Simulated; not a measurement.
AlCl2(CCH) (C2HAlCl2). Total charge 0; triplet. Geometry PBE0-D4/def2-SVP, that of the neutral singlet; atoms count from 1.

```xyz
6

Al    0.384   -1.001    0.477
Cl   -0.443   -1.724    2.249
Cl    1.908   -2.098   -0.428
C    -0.232    0.608   -0.289
C    -0.632    1.648   -0.786
H    -0.985    2.566   -1.224
```

At PBE0-D4/def2-TZVP a singlet of charge 0 lies 4.52 eV below the triplet at the same geometry.

Estimate the Mulliken populations from the PBE0/def2-TZVP orbitals of the program.


```tsv
atom	charge (e)	spin (α − β)
Al1	0.53	0.29
Cl2	-0.24	0.01
Cl3	-0.24	0.01
C4	-0.19	0.71
C5	-0.08	1.02
H6	0.22	-0.04
```
Mulliken values depend strongly on the basis.

Where does the spin sit?

Summed by element: Al 0.29, Cl 0.02, C 1.73, H -0.04, of 2 unpaired in all. Largest on single atoms: C5 1.02, C4 0.71, Al1 0.29.

And the Mayer bond orders between heavy atoms (over 0.3)?

Al1–Cl2 1.19 (2.08 Å); Al1–Cl3 1.19 (2.08 Å); Al1–C4 1.23 (1.89 Å); C4–C5 1.72 (1.22 Å).
